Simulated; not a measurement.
Geometry (Å), basis def2-TZVPD:
```xyz
19

C      3.24007     0.13600    -0.06356
C      1.90270    -0.42679     0.40559
C      0.71583     0.29185    -0.23823
C     -0.62962    -0.28105     0.24746
C     -1.74752     0.45324    -0.41923
O     -3.10284    -0.12618     0.13506
H      3.35484     0.03543    -1.14460
H      4.06838    -0.39177     0.40865
H      3.33398     1.19427     0.18759
H      1.82551    -0.34237     1.49330
H      1.84643    -1.49377     0.17098
H      0.78196     0.20422    -1.32653
H      0.76255     1.35863    -0.00173
H     -0.70565    -0.17525     1.33148
H     -0.67306    -1.34652    -0.00105
H     -1.80716     0.31423    -1.49586
H     -1.83354     1.49840    -0.13699
H     -3.11678    -1.10140     0.14678
H     -3.90345     0.21580    -0.30471
```

Output of a run of the program:

```
WARN dft: RAYON_NUM_THREADS=12 ignored (pool sized by the plan → 12); use --threads N
Functional definition: SVWN5
integrals: 0.34 GiB planned
1717 factors; their error is unknown
0.24 GiB of the device are held for the grids
1.99 GiB of device memory are held for the factors and their scratch space
mean field: 2.37 GiB planned
mean field evaluation 1: about -7340.4670 eV, gradient 1.2e2 eV
mean field evaluation 2: about -7206.0507 eV, gradient 2.3e2 eV
mean field evaluation 4: about -7371.9964 eV, gradient 3.0e1 eV
mean field evaluation 8: about -7373.5015 eV, gradient 1.2e-1 eV
mean field evaluation 16: about -7373.4330 eV, gradient 1.8e-3 eV
mean field -7373.43295885 eV, -270.9686633452 hartree, gradient 7.7e-6 eV, S^2 0.000000; 0 other end points of the search recorded, 0 dependent functions left out
the calculation of the forces begins
reference -7373.43301974 eV, -270.9686655831 hartree; 25, 25 occupied and 317, 317 virtual orbitals, 1717 factors
Total energy: -7373.43301974 eV, -270.9686655831 hartree
Atom 0 at     3.240068     0.135998    -0.063557 Å, force    -0.750924    -0.253477     0.207095 eV/Å
Atom 1 at     1.902697    -0.426789     0.405589 Å, force     0.058945     0.608082    -0.530533 eV/Å
Atom 2 at     0.715830     0.291855    -0.238226 Å, force    -0.101806    -0.605898     0.514313 eV/Å
Atom 3 at    -0.629619    -0.281045     0.247455 Å, force    -0.070010     0.644727    -0.565501 eV/Å
Atom 4 at    -1.747519     0.453242    -0.419230 Å, force    -0.045895    -0.821594     0.672485 eV/Å
Atom 5 at    -3.102844    -0.126184     0.135064 Å, force     0.870175     0.556313     0.109698 eV/Å
Atom 6 at     3.354836     0.035432    -1.144601 Å, force     0.029934    -0.032801    -0.329373 eV/Å
Atom 7 at     4.068382    -0.391769     0.408651 Å, force     0.252648    -0.162341     0.145606 eV/Å
Atom 8 at     3.333982     1.194272     0.187590 Å, force     0.023642     0.322818     0.078954 eV/Å
Atom 9 at     1.825512    -0.342367     1.493304 Å, force    -0.040130     0.029382     0.352576 eV/Å
Atom 10 at     1.846433    -1.493767     0.170977 Å, force    -0.032911    -0.344383    -0.077960 eV/Å
Atom 11 at     0.781962     0.204215    -1.326530 Å, force     0.042554    -0.032573    -0.373149 eV/Å
Atom 12 at     0.762545     1.358629    -0.001730 Å, force     0.032195     0.366632     0.086457 eV/Å
Atom 13 at    -0.705645    -0.175246     1.331483 Å, force     0.011591     0.055070     0.394912 eV/Å
Atom 14 at    -0.673060    -1.346516    -0.001051 Å, force     0.028513    -0.378100    -0.105178 eV/Å
Atom 15 at    -1.807159     0.314226    -1.495860 Å, force     0.016800    -0.063352    -0.444715 eV/Å
Atom 16 at    -1.833541     1.498395    -0.136995 Å, force    -0.006013     0.437587     0.135432 eV/Å
Atom 17 at    -3.116784    -1.101397     0.146778 Å, force     0.091004    -0.558241    -0.005413 eV/Å
Atom 18 at    -3.903449     0.215798    -0.304713 Å, force    -0.410311     0.232150    -0.265707 eV/Å
Dipole moment:    -2.082461    -0.124194    -0.235471 e Å
```

**Question.** Write an input that produces this run.

**Answer.** One answer among several that fit: 
Input:
```yaml
crystal:
  periodic: [false, false, false]
  atoms:
    - {symbol: C, position_ang: [3.24006760, 0.13599827, -0.06355691]}
    - {symbol: C, position_ang: [1.90269707, -0.42678872, 0.40558890]}
    - {symbol: C, position_ang: [0.71582980, 0.29185486, -0.23822641]}
    - {symbol: C, position_ang: [-0.62961883, -0.28104514, 0.24745518]}
    - {symbol: C, position_ang: [-1.74751904, 0.45324202, -0.41922968]}
    - {symbol: O, position_ang: [-3.10284405, -0.12618422, 0.13506379]}
    - {symbol: H, position_ang: [3.35483581, 0.03543161, -1.14460053]}
    - {symbol: H, position_ang: [4.06838204, -0.39176903, 0.40865056]}
    - {symbol: H, position_ang: [3.33398185, 1.19427245, 0.18759025]}
    - {symbol: H, position_ang: [1.82551154, -0.34236717, 1.49330429]}
    - {symbol: H, position_ang: [1.84643344, -1.49376747, 0.17097681]}
    - {symbol: H, position_ang: [0.78196172, 0.20421545, -1.32653039]}
    - {symbol: H, position_ang: [0.76254538, 1.35862925, -0.00173037]}
    - {symbol: H, position_ang: [-0.70564547, -0.17524553, 1.33148346]}
    - {symbol: H, position_ang: [-0.67306013, -1.34651574, -0.00105063]}
    - {symbol: H, position_ang: [-1.80715886, 0.31422619, -1.49586046]}
    - {symbol: H, position_ang: [-1.83354116, 1.49839514, -0.13699471]}
    - {symbol: H, position_ang: [-3.11678443, -1.10139733, 0.14677807]}
    - {symbol: H, position_ang: [-3.90344902, 0.21579799, -0.30471309]}
basis:
  gaussian:
    orbitals: def2-TZVPD
hamiltonian:
  xc: {name: SVWN5}
total_charge: 1
output: {forces: true}
```
